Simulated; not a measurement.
Consider the substitution at a C–C bond: `FCCC[SiH3]` + H₂Se → `[SiH3]C[SeH]` + `CCF`.

Isolated molecules relaxed with PBE0-D4/def2-TZVP; ΔE leaves out vibrations. CBS: MP2 limit from def2 TZ/QZ plus the TZ coupled-cluster correction, frozen cores. Functionals use def2-TZVPP. B3LYP here is the variant with VWN-RPA as its local correlation; programs differ in this. For Se outer-core shells are correlated without core-valence functions, which leaves a few kJ/mol of doubt a bond. Scalar relativity is left out up to krypton. Each species was taken in one conformer, which may not be the lowest.

```csv
level,ΔE (kJ/mol),difference from CCSD(T)/CBS
PBE-D4,-2.3,-0.8
r2SCAN-D4,-0.2,1.3
PBE0-D4,-0.3,1.2
B3LYP-D4,-2.4,-0.9
ωB97X-V,2.0,3.5
ωB97M-V,1.4,2.9
B2PLYP,-3.2,-1.7
PBE,-3.1,-1.6
r2SCAN,-1.0,0.5
PBE0,-1.0,0.5
B3LYP,-2.9,-1.4
HF/def2-TZVPP,0.2,1.7
MP2/def2-TZVPP,-4.1,-2.6
SCS-MP2/def2-TZVPP,-4.0,-2.5
CCSD/def2-TZVPP,0.5,2.0
CCSD(T)/def2-TZVPP,-0.4,1.1
HF/def2-QZVPP,0.1,1.6
MP2/def2-QZVPP,-4.8,-3.3
SCS-MP2/def2-QZVPP,-4.6,-3.1
HF/CBS(def2),0.1,1.6
MP2/CBS(def2),-5.2,-3.7
CCSD/CBS(def2),-0.6,0.9
CCSD(T)/CBS,-1.5,0
```

Largest T1 diagnostic among the species: 0.010.

CCSD(T)/CBS has its own doubt, a few kJ/mol and more with outer-core shells, so smaller differences from it don't rank the levels.

Wall times of runs on species here (3 to 14 atoms): PBE-D4/def2-TZVPP single point (4 runs), 0.8 to 3.3 s each; CCSD(T)/def2-TZVPP single point (4 runs), 1.4 s to 5 min each. They ran on 2 to 4 threads of various AMD EPYC and Arm Neoverse processors (where recorded). Some hosts were shared with other jobs. The program was a development build.
